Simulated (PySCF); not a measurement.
From computed data to an observable: oscillator strength and radiative lifetime

In(H)(Cl)2(MeCN) (C2H4Cl2InN), SMILES N#CC.[Cl][InH][Cl] (of its parts, which are bonded in the computed structure), neutral, multiplicity 1.

Coordinates come from a PBE0-D3(BJ)/def2-SVP optimisation. The structure was generated by enumeration; whether it is a known compound was not checked. The def2 effective core potentials stand for the cores of In; spin–orbit coupling is left out.

PySCF 2.14.0 with TDA-PBE/def2-SVPD puts the first singlet state with f over 0.02 at 4.96 eV (vertical), with the transition dipole (0.220, -0.475, -0.033) in atomic units.

Find the oscillator strength, the wavelength and the radiative lifetime that this transition would have in vacuum if emission retraced absorption.


|μ|² = 0.2751 au, so |μ| = 1.33 D. ΔE = 4.96/27.211 = 0.1823 hartree. f = (2/3) ΔE |μ|² = 0.033 (the program prints 0.033).
λ = 1239.84/4.96 = 250 nm; ν = 40005 cm⁻¹.
Einstein's coefficient A = 0.6670 ν² f s⁻¹ (ν in cm⁻¹) = 3.6e7 s⁻¹, so τ = 1/A = 28 ns. This state is S7; the lower singlets have f = 0.006, 0.006, 0.001, 0.001, 0.002, 0.003. The figure is the radiative limit of this one transition; relaxation, internal conversion, crossing to triplets and a medium change what is measured.
